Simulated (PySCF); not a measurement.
**Adding and removing an electron: MgAt**

UHF-CCSD(T); Mg cc-pVDZ, At cc-pVDZ-PP with ECP60; scalar-relativistic core potentials (PySCF 2.14). Neutral (UHF): doublet (σ ↑), Re = 2.689 Å, ωe = 295 cm⁻¹, De = 1.73 eV.

MgAt⁺ (RHF): singlet (closed shell), Re = 2.574 Å, ωe = 348 cm⁻¹. The energies at the minima are -461.16192 hartree for MgAt and -460.89753 for MgAt⁺.

(1) Work out the adiabatic ionisation energy, without and with harmonic zero-point energies (1 hartree = 27.2114 eV, 1 eV = 8065.5 cm⁻¹), and the change of the bond length.

Correlated steps freeze 5 core orbitals. Correlated levels converge slowly with the basis: in double zeta they bind strong bonds too weakly, by up to about 1 eV, and carry superposition errors of some tenths. These are scalar-relativistic numbers at best; spin–orbit coupling would shift them, the dissociation energy most. States were picked by a PBE0 search and need not be the measured ground states.

Neutral and ion stand on different kinds of reference determinant, which adds to the error of the difference.

Answers

(1) At CCSD(T): 0.26439 hartree = 7.194 eV between the minima; the zero-point term (348.0 − 295.0)/2 cm⁻¹ = +0.003 eV makes it 7.198 eV. Re changes by -11.5 pm against the neutral. The electron leaves a σ orbital, and the shorter bond of the ion fits an antibonding orbital, or a change in how ionic the bond is.
